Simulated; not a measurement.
Input (B2GP-PLYP/def2-TZVPD):

Input:
```yaml
crystal:
  periodic: [false, false, false]
  atoms:
    - {symbol: In, position_ang: [-0.00000000, -0.00000000, -0.60420182]}
    - {symbol: Cl, position_ang: [0.00000000, 0.00000000, 1.74152289]}
basis:
  gaussian:
    orbitals: def2-TZVPD
hamiltonian:
  xc: {name: B2GP-PLYP}
total_charge: 1
magnetization: {spin_polarized: true, initial_magnetization: 1}
correlation: {electrons: outside_noble_gas}
```

End of the output:

```
WARN dft: RAYON_NUM_THREADS=1 ignored (pool sized by the plan → 1); use --threads N
Functional definition: B2GP-PLYP
integrals: 0.07 GiB planned
782 factors; integrals over basis functions are off by at most 9.7e-4 eV
mean field: 0.48 GiB planned
mean field evaluation 1: about -17667.1359 eV, gradient 3.1e1 eV
mean field evaluation 2: about -17667.1721 eV, gradient 3.1e1 eV
mean field evaluation 4: about -17672.7384 eV, gradient 2.9e0 eV
mean field evaluation 8: about -17672.8675 eV, gradient 6.5e-1 eV
mean field evaluation 16: about -17672.8759 eV, gradient 4.0e-3 eV
mean field evaluation 32: about -17670.3749 eV, gradient 1.6e1 eV
mean field -17672.87588492 eV, -649.4662096652 hartree, gradient 2.2e-6 eV, S^2 0.769682; 5 other end points of the search recorded, 0 dependent functions left out
14 core orbitals not correlated
reference -17672.87597839 eV, -649.4662131002 hartree; 5, 4 occupied and 83, 84 virtual orbitals, 782 factors
second order -6.61396194 eV of doubles, -0.00000000 eV of singles
Total energy: -17675.25700469 eV, -649.5537142028 hartree
```
